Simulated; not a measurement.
Reactions of C$_{2}$H$_{7}$InOS (`C[CH](O)[InH][SH]`).

Calculated with an electronic-structure code (gas phase, PBE0-D4/def2-TZVP geometries, no zero-point term in ΔE). CCSD(T)/CBS adds triple-zeta CCSD(T) − MP2 to the extrapolated MP2 energy (def2 sets, frozen cores). This one scheme is used for every species, atoms too. Functionals use def2-TZVPP. No spin–orbit coupling; open shells (•) take unrestricted orbitals. Spin–orbit coupling would lower the free atoms: a little for C, O, S; strongly for In. Elements past krypton have def2 core potentials. For In outer-core shells are correlated without core-valence functions, so the limit isn't a true one: a few kJ/mol of doubt a bond, and 10 to 20 or more in all where bonds break to atoms. Each species was taken in one conformer, which may not be the lowest.

```tsv
reaction	CCSD(T)/CBS(def2) (kJ/mol)
`C[CH](O)[InH][SH]` + H₂S → `[SH][InH][SH]` + `CCO`	-130
`C[CH](O)[InH][SH]` + H₂ → `[SH][InH2]` + `CCO`	?
`C[CH](O)[InH][SH]` + H₂O → `[OH][InH][SH]` + `CCO`	-68
`C[CH](O)[InH][SH]` + `CNC` → `C[N](C)[InH][SH]` + `CCO`	?
`C[CH](O)[InH][SH]` + CH₄ → `[CH3][InH][SH]` + `CCO`	-15
`C[CH](O)[InH][SH]` + H–F → `[F][InH][SH]` + `CCO`	-102
`C[CH](O)[InH][SH]` → 2 C• + 7 H• + In• + O• + S•	4015
`C[CH](O)[InH][SH]` + `[OH][AlH2]` → `CC(O)[O][AlH2]` + `[SH][InH2]`	7
```

(1) Fill in the missing values. (Estimate.)

Largest T1 diagnostic: 0.016, for `[OH][InH][SH]`.

Results:

(1) The program gave: `C[CH](O)[InH][SH]` + H₂ → `[SH][InH2]` + `CCO`: -52.1 kJ/mol; `C[CH](O)[InH][SH]` + `CNC` → `C[N](C)[InH][SH]` + `CCO`: -52.5 kJ/mol.

Wall-clock times of runs on species here (2 to 13 atoms): PBE0-D4/def2-TZVPP single point (16 runs), 0.05 to 3.9 s each on 2 to 4 threads, plus one NVIDIA H100 GPU for 2 of the runs; PBE0-D4/def2-TZVP vibrational analysis (13 runs), 0.15 s to 3.6 min each on 2 to 4 threads. They ran on AMD EPYC 7R13 or virtual AMD Turin (where recorded). Some hosts and some GPUs were shared, so the times are rough. The program was a development build.
